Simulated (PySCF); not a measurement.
A side-by-side comparison of computed properties.

First species: C₅H₈O₂.
Numbering: `[CH3:1][CH2:2]/[CH:3]=[CH:4]\[C:5](=[O:6])[OH:7]` (hydrogens: H8, H9, H10 on C1; H11, H12 on C2; H13 on C3; H14 on C4; H15 on O7)

Second species: C5H8O2.
InChI=1S/C5H8O2/c1-7-5(6)4-2-3-4/h4H,2-3H2,1H3

Levels: PBE0/pcSseg-1 for dipole moment, HOMO energy, LUMO energy and HOMO–LUMO gap; GFN2-xTB for rotational constant A and rotational constant C. Geometries: GFN2-xTB. Each species is one conformer at its optimised geometry, gas phase, non-relativistic unless stated; the electronic structure was computed with PySCF and density fitting.

The conformers computed, where there is a choice (atom-mapped SMILES and torsion angles):
- `[CH3:1][CH2:2]/[CH:3]=[CH:4]\[C:5](=[O:6])[OH:7]`: C1–C2–C3–C4 115°, C3–C4–C5–O6 178°, H–O7–C5–C4 -179°
- `[CH3:1][O:2][C:3](=[O:4])[CH:5]1[CH2:6][CH2:7]1`: C1–O2–C3–O4 0°, O2–C3–C5–C6 -146°

| property | column X | column Y |
| --- | --- | --- |
| dipole moment | 2.75 D | 1.64 D |
| HOMO energy | -7.95 eV | -8.00 eV |
| LUMO energy | -1.28 eV | 0.36 eV |
| HOMO–LUMO gap | 6.67 eV | 8.36 eV |
| rotational constant A | 5.996 GHz | 7.280 GHz |
| rotational constant C | 1.283 GHz | 1.500 GHz |

Problem. Which column belongs to which species?

Solution. Column X is the first species and column Y the second. The first has 15 atoms and 54 electrons, the second 15 and 54.

Problem. How does each property change from the first species to the second?

Solution. dipole moment -1.11 D; HOMO energy -0.05 eV; LUMO energy +1.64 eV; HOMO–LUMO gap +1.69 eV; rotational constant A +1.284 GHz; rotational constant C +0.217 GHz.

On the first: The dipole matches unit charges of opposite sign 0.57 Å apart (1 e·Å = 4.8032 D).

On the second: In atomic units the dipole is 0.65 e·bohr (1 au = 2.5417 D).

Timing: of two timed runs behind this (PBE0/pcSseg-1 NMR shielding; inputs of 15 atoms), the shorter needed 14 s of wall time and the longer 27 s, on one thread (processor not recorded).
